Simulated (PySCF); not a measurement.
Isomers of C4H11NSSi2, mass 161.015 u with the commonest isotopes. Level of theory: PBE0/pcSseg-1 in PySCF (dipole) on a GFN2-xTB geometry, gas phase. One conformer each, none proved a minimum here; rigid rotors.

Problem. Order these by dipole moment, largest first.
A. `[CH3:1][S:2][C:3]1=[CH:4][Si@@H:5]([NH2:6])[Si@@H:7]1[CH3:8]` with C1–S2–C3–C4 179°, C4–Si5–N6–H -87° and 50°
B. `[N:1]#[C:2][SiH2:3][SiH2:4][CH2:5][CH2:6][CH2:7][SH:8]` with C2–Si3–Si4–C5 -57°, Si3–Si4–C5–C6 178°, Si4–C5–C6–C7 177°, C5–C6–C7–S8 -63°, C6–C7–S8–H -63°
C. `[CH:1]#[C:2][Si@@H:3]([CH2:4][CH3:5])[S:6][SiH2:7][NH2:8]` with C2–Si3–C4–C5 -60°, C2–Si3–S6–Si7 59°, Si3–S6–Si7–N8 62°, S6–Si7–N8–H -177° and 44°

Solution. B (4.42 D), C (1.78 D), A (1.16 D).

Problem. Order these by rotational constant C, smallest first.
A. `[N:1]#[C:2][SiH2:3][SiH2:4][CH2:5][CH2:6][CH2:7][SH:8]` with C2–Si3–Si4–C5 -57°, Si3–Si4–C5–C6 178°, Si4–C5–C6–C7 177°, C5–C6–C7–S8 -63°, C6–C7–S8–H -63°
B. `[CH3:1][S:2][C:3]1=[CH:4][Si@@H:5]([NH2:6])[Si@@H:7]1[CH3:8]` with C1–S2–C3–C4 179°, C4–Si5–N6–H -87° and 50°
C. `[CH:1]#[C:2][Si@@H:3]([CH2:4][CH3:5])[S:6][SiH2:7][NH2:8]` with C2–Si3–C4–C5 -60°, C2–Si3–S6–Si7 59°, Si3–S6–Si7–N8 62°, S6–Si7–N8–H -177° and 44°

Solution. A (388.4 MHz), C (587.6 MHz), B (608.7 MHz).

Problem. Order these by out-of-plane moment Σ m c² = (Ia + Ib − Ic)/2, smallest first.
A. `[CH3:1][S:2][C:3]1=[CH:4][Si@@H:5]([NH2:6])[Si@@H:7]1[CH3:8]` with C1–S2–C3–C4 179°, C4–Si5–N6–H -87° and 50°
B. `[CH:1]#[C:2][Si@@H:3]([CH2:4][CH3:5])[S:6][SiH2:7][NH2:8]` with C2–Si3–C4–C5 -60°, C2–Si3–S6–Si7 59°, Si3–S6–Si7–N8 62°, S6–Si7–N8–H -177° and 44°
C. `[N:1]#[C:2][SiH2:3][SiH2:4][CH2:5][CH2:6][CH2:7][SH:8]` with C2–Si3–Si4–C5 -57°, Si3–Si4–C5–C6 178°, Si4–C5–C6–C7 177°, C5–C6–C7–S8 -63°, C6–C7–S8–H -63°

Solution. A (45.72 u·Å²), B (79.22 u·Å²), C (86.77 u·Å²).

```
                   SMILES  point group  Ia (u·Å²)  Ib (u·Å²)  Ic (u·Å²)      κ  μa (D)  μb (D)  μc (D)
CSC1=C[Si@@H](N)[Si@@H]1C           C1     272.13     649.62     830.31  -0.73    0.16    0.77    0.85
   C#C[Si@@H](CC)S[SiH2]N           C1     281.34     737.17     860.08  -0.84    0.56    0.76    1.51
      N#C[SiH2][SiH2]CCCS           C1     260.36    1214.33    1301.14  -0.96    1.81    4.03    0.24
```

Cost: 3 timed runs behind this (PBE0/pcSseg-1 NMR shielding; inputs of 19 atoms) needed 60 s to 2.7 min of wall time each, on one thread of Arm Neoverse N1 or Intel Xeon at 2.5 GHz. The hosts were shared with other jobs, which can slow a run.
